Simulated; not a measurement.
This geometry of CH₃BOSe (7 atoms, charge 0, multiplicity 1) is a first-order saddle point.

These are results of an electronic-structure code, RKS PBE0/def2-SVP, not measurements.

```xyz
7
Properties=species:S:1:pos:R:3
B 0.059 1.388 0.556
Se -0.044 -0.505 1.167
C -0.043 -1.445 -0.539
O -0.092 -2.632 -0.588
H -0.959 2.006 0.370
H 1.138 1.907 0.421
H 0.003 -0.786 -1.433
```

(1) Which two structures does it join? (They come from a converged band through this point; their orientation in space is the band's.)

(2) How far does it lie above each of them?

Results:

(1) No bond is made or broken. The dihedral H6–B1–Se2–C3 goes from 0 to 180°. The two ends are copies of one structure, up to a mirror image or an exchange of like atoms.

First end point:

```xyz
7
Properties=species:S:1:pos:R:3
B -0.596 1.270 0.196
Se -0.889 -0.503 0.813
C 0.585 -1.349 -0.174
O 0.824 -2.508 -0.127
H -1.331 2.137 0.588
H 0.314 1.480 -0.568
H 1.154 -0.596 -0.774
```

Last end point:

```xyz
7
Properties=species:S:1:pos:R:3
B -0.591 1.271 0.200
Se -0.888 -0.502 0.815
C 0.580 -1.349 -0.178
O 0.820 -2.509 -0.133
H 0.316 1.481 -0.568
H -1.322 2.138 0.599
H 1.147 -0.597 -0.781
```

(2) 0.89 eV above the first and 0.89 eV above the second. This is the barrier of this one path; another mechanism may lie lower.

Time of the run: 4.6 min on 1 thread of Intel(R) Xeon(R) 6975P-C (Granite Rapids), on a shared host, peak memory 0.27 GiB.
